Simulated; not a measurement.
Reactions of H2OSi, SMILES `O[SiH]`.

Computed with an electronic-structure code on PBE0-D4/def2-TZVP structures; ΔE is electronic, products minus reactants. CBS: MP2 limit from def2 TZ/QZ plus the TZ coupled-cluster correction, frozen cores. Small cases extrapolate CCSD(T) itself. DFT in def2-TZVPP. One conformer a species, not always the lowest.

```csv
reaction,CCSD(T)/CBS(def2) (kcal/mol)
`O[SiH]` + H–F → `F[SiH]` + H₂O,?
`O[SiH]` + H₂S → `[SiH]S` + H₂O,1.5
`O[SiH]` + `C[CH](C)[Al]([OH])[OH]` → `CC(C)[Si]O` + `[OH][AlH][OH]`,-3.4
`O[SiH]` + CH₃OH → `CO[SiH]` + H₂O,-2.4
```

**Question.** Fill in the missing values. (Estimate.)

**Answer.** The calculation gave: `O[SiH]` + H–F → `F[SiH]` + H₂O: -5.8 kcal/mol.

Largest T1 diagnostic: 0.016, for `[SiH]S`.

Extrapolated directly: `O[SiH]` + H–F → `F[SiH]` + H₂O; `O[SiH]` + H₂S → `[SiH]S` + H₂O.

Wall times of runs on species here: PBE0-D4/def2-TZVP vibrational analysis (10 runs), 0.8 s to 2.5 min each. They ran on 2 to 4 threads of Arm Neoverse V2 or Intel Xeon 6975P-C (where recorded). Some shared hosts; development build.
